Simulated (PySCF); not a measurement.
All values below come from PySCF 2.14.0 with B3LYP-D3(BJ)/def2-TZVP. All species are isolated molecules in the gas phase. B3LYP has the VWN-RPA correlation part, as in Gaussian. Excitations are Tamm–Dancoff values on a coarser integration grid. The basis has no diffuse functions, so Rydberg states are missing or too high.

Reference species (SMILES): `CC1(C)C=C1` (neutral, multiplicity 1).

```json
{
 "S1 oscillator strength": "0.004",
 "T1 excitation (TDA)": "4.23 eV"
}
```

Changed species: `C=C1C[C@@H]1C`.

### Question
What does the change do to the S1 oscillator strength and T1 excitation (TDA)?

### Answer
the S1 oscillator strength hardly moves; the T1 excitation (TDA) rises by 0.19 eV, to 4.42 eV.
